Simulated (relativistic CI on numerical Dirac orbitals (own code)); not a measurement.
**Lr VI: computed level list**

Method of calculation: Dirac-Coulomb-Breit CI, separate exchange-only KLI orbitals for each configuration, model QED (radiative potential, 1s self-energy scaled to tabulated hydrogen-like ionisation energies), valence Slater integrals scaled by 0.85, P86 correlation energy added to each configuration (own radial code, finite nucleus).

Configuration list (outside the closed core [Xe] 4f14): 5d¹⁰5f¹²6s²6p⁶, 5d¹⁰5f¹³6s²6p⁵, 5d¹⁰5f¹²6s²6p⁵6d, 5d¹⁰5f¹¹6s²6p⁶6d, 5d¹⁰5f¹¹6s²6p⁶7s, 5d¹⁰5f¹¹6s²6p⁶5g, 5d¹⁰5f¹¹6s²6p⁶7p, 5d¹⁰5f¹²6s²6p⁵7s, 5d¹⁰5f¹¹6s²6p⁶7d, 5d¹⁰5f¹¹6s²6p⁶8s, 5d¹⁰5f¹¹6s²6p⁶6f, 5d¹⁰5f¹¹6s²6p⁶8d, 5d¹⁰5f¹¹6s²6p⁶9s, 5d¹⁰5f¹³6s6p⁶, 5d¹⁰5f¹²6s6p⁶6f, 5d¹⁰5f¹²6s²6p⁵7d, 5d¹⁰5f¹²6s²6p⁵8s, 5d¹⁰5f¹¹6s²6p⁶6g, 5d¹⁰5f¹²6s²6p⁵9s, 5d¹⁰5f¹¹6s6p⁶7s², 5d⁹5f¹³6s²6p⁶, 5d¹⁰5f¹⁴6p⁶, 5d¹⁰5f¹⁴6p⁵6d. Double excitations out of closed p, d and f shells are left out; levels of such configurations are missing from the list, as are those of other unlisted configurations, and high levels can miss mixing partners.

The lowest level is 5d¹⁰5f¹²6s²6p⁶ ³H6, with 96 % of that term; Hund's rules for 5d¹⁰5f¹²6s²6p⁶ give ³H with J = 6, in agreement.

| No. | Configuration | Term | J | E (cm⁻¹) | % | Next component (%) | Lifetime (s) |
| --- | --- | --- | --- | --- | --- | --- | --- |
| 1 | 5d¹⁰5f¹²6s²6p⁶ | ³H | 6 | 0.0 | 96 | 3 ¹I |  |
| 2 | 5d¹⁰5f¹²6s²6p⁶ | ³F | 4 | 3577.6 | 59 | 35 ¹G | 1.56e+05 |
| 3 | 5d¹⁰5f¹²6s²6p⁶ | ¹D | 2 | 15907.1 | 50 | 34 ³F | 1.20e+02 |
| 4 | 5d¹⁰5f¹²6s²6p⁶ | ³H | 5 | 19728.9 | 100 |  | 4.96e-03 |
| 5 | 5d¹⁰5f¹²6s²6p⁶ | ³F | 4 | 23809.7 | 35 | 32 ¹G | 1.15e-02 |
| 6 | 5d¹⁰5f¹²6s²6p⁶ | ³F | 3 | 24934.7 | 100 |  | 6.36e-03 |
| 7 | 5d¹⁰5f¹²6s²6p⁶ | ³P | 0 | 36435.4 | 76 | 23 ¹S | 2.68e+00 |
| 8 | 5d¹⁰5f¹²6s²6p⁶ | ³P | 2 | 36877.4 | 55 | 43 ³F | 7.10e-03 |
| 9 | 5d¹⁰5f¹²6s²6p⁶ | ¹I | 6 | 41847.6 | 96 | 3 ³H | 1.22e-02 |
| 10 | 5d¹⁰5f¹²6s²6p⁶ | ³H | 4 | 42942.5 | 63 | 31 ¹G | 3.12e-03 |
| 11 | 5d¹⁰5f¹²6s²6p⁶ | ³P | 1 | 45262.9 | 100 |  | 9.26e-03 |
| 12 | 5d¹⁰5f¹²6s²6p⁶ | ¹D | 2 | 56038.2 | 48 | 28 ³P | 2.77e-03 |
| 13 | 5d¹⁰5f¹²6s²6p⁶ | ¹S | 0 | 87742.3 | 76 | 23 ³P | 1.01e-03 |
| 14 | 5d¹⁰5f¹³6s²6p⁵ | ¹F | 3 | 99718.3 | 53 | 34 ³D | 1.50e-03 |
| 15 | 5d¹⁰5f¹³6s²6p⁵ | ³F | 4 | 100265.2 | 77 | 12 ³G | 9.18e-04 |
| 16 | 5d¹⁰5f¹³6s²6p⁵ | ³G | 5 | 101160.6 | 100 |  | 1.70e-03 |
| 17 | 5d¹⁰5f¹³6s²6p⁵ | ¹D | 2 | 114701.7 | 53 | 41 ³D | 1.14e-03 |
| 18 | 5d¹⁰5f¹³6s²6p⁵ | ³F | 3 | 118034.6 | 57 | 20 ³G | 1.02e-03 |
| 19 | 5d¹⁰5f¹³6s²6p⁵ | ³F | 2 | 123890.4 | 55 | 36 ³D | 9.70e-04 |
| 20 | 5d¹⁰5f¹³6s²6p⁵ | ³G | 4 | 129572.1 | 50 | 49 ¹G | 8.52e-04 |
| 21 | 5d¹⁰5f¹³6s²6p⁵ | ³D | 1 | 129938.4 | 100 |  | 1.24e-03 |
| 22 | 5d¹⁰5f¹¹6s²6p⁶6d | ⁵G° | 6 | 167261.3 | 60 | 17 ³H° | 1.76e-06 |
| 23 | 5d¹⁰5f¹¹6s²6p⁶6d | ⁵H° | 7 | 169686.6 | 58 | 18 ³I° | 7.10e-05 |
| 24 | 5d¹⁰5f¹¹6s²6p⁶6d | ³L° | 9 | 171848.2 | 47 | 25 ⁵L° |  |
| 25 | 5d¹⁰5f¹¹6s²6p⁶6d | ⁵I° | 8 | 173565.6 | 33 | 29 ³K° |  |
| 26 | 5d¹⁰5f¹¹6s²6p⁶6d | ³F° | 4 | 176533.8 | 29 | 21 ⁵D° | 1.96e-06 |
| 27 | 5d¹⁰5f¹¹6s²6p⁶6d | ⁵G° | 5 | 179369.6 | 23 | 21 ³G° | 6.07e-08 |
| 28 | 5d¹⁰5f¹¹6s²6p⁶6d | ³F° | 3 | 180343.7 | 26 | 23 ³D° | 4.28e-07 |
| 29 | 5d¹⁰5f¹¹6s²6p⁶6d | ³H° | 6 | 181004.8 | 24 | 20 ³I° | 5.05e-08 |
| 30 | 5d¹⁰5f¹¹6s²6p⁶6d | ³H° | 5 | 181225.7 | 28 | 27 ³G° | 5.19e-08 |
| 31 | 5d¹⁰5f¹¹6s²6p⁶6d | ³F° | 2 | 182164.3 | 35 | 25 ³D° | 3.08e-07 |
| 32 | 5d¹⁰5f¹¹6s²6p⁶6d | ⁵L° | 10 | 182657.7 | 86 | 13 ³M° | 6.33e-02 |
| 33 | 5d¹⁰5f¹¹6s²6p⁶6d | ³H° | 6 | 184156.7 | 23 | 19 ³I° | 1.70e-08 |
| 34 | 5d¹⁰5f¹¹6s²6p⁶6d | ³G° | 4 | 184697.7 | 27 | 26 ³F° | 1.80e-07 |
| 35 | 5d¹⁰5f¹¹6s²6p⁶6d | ⁵K° | 9 | 184911.0 | 69 | 26 ³L° | 4.78e-02 |
| 36 | 5d¹⁰5f¹¹6s²6p⁶6d | ³I° | 7 | 185085.0 | 25 | 22 ³K° | 1.91e-08 |
| 37 | 5d¹⁰5f¹¹6s²6p⁶6d | ⁵G° | 5 | 185859.5 | 36 | 24 ⁵H° | 2.13e-08 |
| 38 | 5d¹⁰5f¹¹6s²6p⁶6d | ³D° | 1 | 186308.5 | 30 | 24 ³P° | 5.35e-07 |
| 39 | 5d¹⁰5f¹¹6s²6p⁶6d | ⁵I° | 8 | 186900.2 | 49 | 30 ³K° | 1.82e-02 |
| 40 | 5d¹⁰5f¹¹6s²6p⁶6d | ³I° | 7 | 187146.9 | 24 | 18 ⁵K° | 7.46e-09 |
| 41 | 5d¹⁰5f¹¹6s²6p⁶6d | ³G° | 3 | 187682.1 | 21 | 21 ³F° | 1.45e-06 |
| 42 | 5d¹⁰5f¹¹6s²6p⁶6d | ⁵I° | 6 | 188213.0 | 23 | 21 ⁵H° | 2.03e-08 |
| 43 | 5d¹⁰5f¹¹6s²6p⁶6d | ³P° | 0 | 188519.6 | 51 | 39 ⁵D° | 6.51e-06 |
| 44 | 5d¹⁰5f¹¹6s²6p⁶6d | ³G° | 5 | 190618.7 | 65 | 10 ⁵H° | 5.61e-09 |
| 45 | 5d¹⁰5f¹¹6s²6p⁶6d | ⁵L° | 8 | 191162.9 | 45 | 25 ³K° | 5.08e-03 |
| 46 | 5d¹⁰5f¹¹6s²6p⁶6d | ³D° | 2 | 191566.0 | 33 | 22 ³P° | 1.75e-07 |
| 47 | 5d¹⁰5f¹¹6s²6p⁶6d | ³P° | 1 | 192285.4 | 32 | 24 ⁵D° | 5.54e-07 |
| 48 | 5d¹⁰5f¹¹6s²6p⁶6d | ³G° | 4 | 192766.9 | 24 | 20 ⁵G° | 8.35e-08 |
| 49 | 5d¹⁰5f¹¹6s²6p⁶6d | ³H° | 6 | 192963.2 | 48 | 16 ⁵G° | 1.81e-08 |
| 50 | 5d¹⁰5f¹¹6s²6p⁶6d | ³I° | 7 | 193557.0 | 44 | 21 ⁵K° | 6.50e-09 |
| 51 | 5d¹⁰5f¹¹6s²6p⁶6d | ³I° | 7 | 194001.9 | 40 | 27 ⁵H° | 5.42e-08 |
| 52 | 5d¹⁰5f¹¹6s²6p⁶6d | ⁵D° | 4 | 194246.4 | 32 | 20 ³H° | 1.25e-08 |
| 53 | 5d¹⁰5f¹¹6s²6p⁶6d | ⁵F° | 5 | 195004.5 | 21 | 21 ³G° | 3.89e-09 |
| 54 | 5d¹⁰5f¹¹6s²6p⁶6d | ³H° | 6 | 195099.1 | 32 | 20 ⁵G° | 3.36e-09 |
| 55 | 5d¹⁰5f¹¹6s²6p⁶6d | ³G° | 3 | 195600.6 | 25 | 21 ³D° | 8.07e-09 |
| 56 | 5d¹⁰5f¹¹6s²6p⁶6d | ⁵D° | 2 | 196446.9 | 22 | 21 ³F° | 3.48e-08 |
| 57 | 5d¹⁰5f¹¹6s²6p⁶6d | ⁵G° | 4 | 197014.6 | 35 | 23 ⁵H° | 1.88e-07 |
| 58 | 5d¹⁰5f¹¹6s²6p⁶6d | ³F° | 3 | 197388.8 | 18 | 17 ⁵G° | 2.13e-08 |
| 59 | 5d¹⁰5f¹¹6s²6p⁶6d | ⁵G° | 5 | 197532.9 | 24 | 19 ³G° | 6.02e-09 |
| 60 | 5d¹⁰5f¹¹6s²6p⁶6d | ⁵G° | 6 | 197722.6 | 28 | 26 ³H° | 4.11e-09 |
| 61 | 5d¹⁰5f¹¹6s²6p⁶6d | ⁵G° | 3 | 198117.2 | 21 | 20 ³D° | 1.52e-07 |
| 62 | 5d¹⁰5f¹¹6s²6p⁶6d | ³K° | 8 | 198255.5 | 52 | 28 ⁵I° |  |
| 63 | 5d¹⁰5f¹¹6s²6p⁶6d | ⁵F° | 3 | 198404.8 | 30 | 24 ³F° | 2.72e-08 |
| 64 | 5d¹⁰5f¹¹6s²6p⁶6d | ³F° | 4 | 198533.9 | 25 | 20 ³G° | 8.22e-09 |
| 65 | 5d¹⁰5f¹¹6s²6p⁶6d | ⁵D° | 2 | 199449.0 | 36 | 23 ³F° | 8.86e-07 |
| 66 | 5d¹⁰5f¹¹6s²6p⁶6d | ³F° | 4 | 199779.9 | 19 | 17 ³G° | 8.79e-09 |
| 67 | 5d¹⁰5f¹¹6s²6p⁶6d | ³G° | 5 | 199824.1 | 27 | 17 ³I° | 4.68e-09 |
| 68 | 5d¹⁰5f¹¹6s²6p⁶6d | ⁵D° | 1 | 200315.4 | 38 | 34 ³D° | 1.39e-07 |
| 69 | 5d¹⁰5f¹¹6s²6p⁶6d | ⁵G° | 5 | 200348.4 | 25 | 20 ⁵I° | 5.42e-08 |
| 70 | 5d¹⁰5f¹¹6s²6p⁶6d | ³H° | 6 | 200814.7 | 32 | 19 ³K° | 9.72e-08 |

Energies count from the lowest computed level; ° marks odd parity; lifetimes are radiative, by E1, M1, E2 decay to levels of this space only; some are left blank where a channel outside the calculation adds to the decay or the decay crosses a small, uncertain gap.

The mean weight of the leading LS term, summed over parents, in these 70 levels is 46 %, and that of the leading jj configuration (from the same eigenvectors) 78 %, so jj coupling describes them better and the LS labels are nominal.

At this charge configurations can still be misplaced by up to about 7 % of their energy. Levels and lines within the n = 5 or 6 shells can be off by up to 10 % or somewhat more, and those that change n by about 2 %, since core polarisation is missing. Levels that differ in their count of f electrons can be misplaced by several ten thousand cm⁻¹, since the correlation energy of f electrons is missing or only estimated; rates across such gaps can be off by orders of magnitude.

LS names give the leading component of a level, which can be under half, so a name can repeat, a term be missing and a line seem to break the LS rules.

Timing: the run behind this took 7.4 s (wall time) on one thread of Arm Neoverse V2. The host was shared, so the time is rough.
